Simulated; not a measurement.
Ir LVIII, 20 electrons, occupied as [Ar] 3d1.75 4f0.25 (fractional occupations, a model configuration). Method: Dirac Kohn-Sham, Wu-Cohen GGA, spin-unpolarised, spherical densities, point nucleus; open shells are shared between the two j in proportion to 2j + 1; computed with a radial shooting solver on a logarithmic mesh with Libxc functionals.

Normalised radial functions P(r) = r R(r) (large component), r in bohr:

| r | 4f5/2 | 4f7/2 |
|---|---|---|
| 0.0006522 | 0.0000 | 0.0000 |
| 0.00092 | 0.0000 | 0.0000 |
| 0.001308 | 0.0000 | 0.0000 |
| 0.001845 | 0.0000 | 0.0000 |
| 0.002624 | 0.0000 | 0.0000 |
| 0.003701 | 0.0000 | 0.0000 |
| 0.005221 | 0.0000 | 0.0000 |
| 0.007423 | 0.0001 | 0.0001 |
| 0.01047 | 0.0004 | 0.0003 |
| 0.01477 | 0.0015 | 0.0012 |
| 0.021 | 0.0050 | 0.0044 |
| 0.02963 | 0.0162 | 0.0146 |
| 0.04212 | 0.0510 | 0.0474 |
| 0.05942 | 0.1453 | 0.1377 |
| 0.08382 | 0.3722 | 0.3584 |
| 0.1192 | 0.8360 | 0.8155 |
| 0.1681 | 1.4956 | 1.4746 |
| 0.2371 | 2.0027 | 1.9939 |
| 0.3372 | 1.7709 | 1.7803 |
| 0.4756 | 0.8755 | 0.8890 |
| 0.6763 | 0.1804 | 0.1853 |
| 0.954 | 0.0117 | 0.0122 |

4f5/2: eigenvalue -2912.2 eV, 0 radial nodes, <r> = 0.294 bohr, 90 % of the charge inside 0.429 bohr. 4f7/2: eigenvalue -2898.2 eV, 0 radial nodes, <r> = 0.297 bohr, 90 % of the charge inside 0.432 bohr.

Run time: the calculation behind this took 0.12 s on one thread (processor not recorded).
